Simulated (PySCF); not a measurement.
Zero-point energy (kcal/mol) of eight silicon and germanium compounds: PBE-D3(BJ) beside PBE0-D3(BJ), computed with PySCF for isolated molecules in the bases named; differences from unrounded values. The eight are the first of their class met in an unordered collection, after screening for sound electronic states; none was chosen by its value. Each level has its own optimised geometry.

| molecule | basis | PBE0-D3(BJ) | PBE-D3(BJ) | difference |
|---|---|---|---|---|
| CH₁₀N₂Si₃, SMILES [SiH2]1[Si@@H](C)N[Si@H]1N | def2-SVP | 72.06 | 69.71 | -2.35 |
| C₃H₅ClSi, SMILES C=C=C[SiH2]Cl | def2-SVP | 41.04 | 39.61 | -1.43 |
| CH₄Cl₂OSi₂, SMILES O1[SiH2][Si](Cl)(Cl)C1 | def2-SVP | 33.49 | 32.16 | -1.32 |
| H8N2Si2, SMILES N[SiH2][SiH2]N | def2-SVP | 54.42 | 52.70 | -1.72 |
| C2H9FSi3, SMILES F[Si@@H]1C[C@@H]([SiH3])[SiH2]1 | def2-SVP | 61.77 | 59.68 | -2.09 |
| C2H12OSi3, SMILES O[Si@@H]([SiH3])CC[SiH3] | def2-SVP | 80.68 | 78.09 | -2.58 |
| Si(Cl)2(OH)2 (Cl2H2O2Si), SMILES O[Si](O)(Cl)Cl | def2-SVP | 20.23 | 19.49 | -0.73 |
| fluoro(fluorosilyloxy)silane (F2H4OSi2), SMILES F[SiH2]O[SiH2]F | def2-SVP | 28.97 | 27.92 | -1.05 |

PBE-D3(BJ) lies below PBE0-D3(BJ) in 8 and above it in 0 of the eight; the mean signed difference is -1.66 and the largest -2.58 kcal/mol.
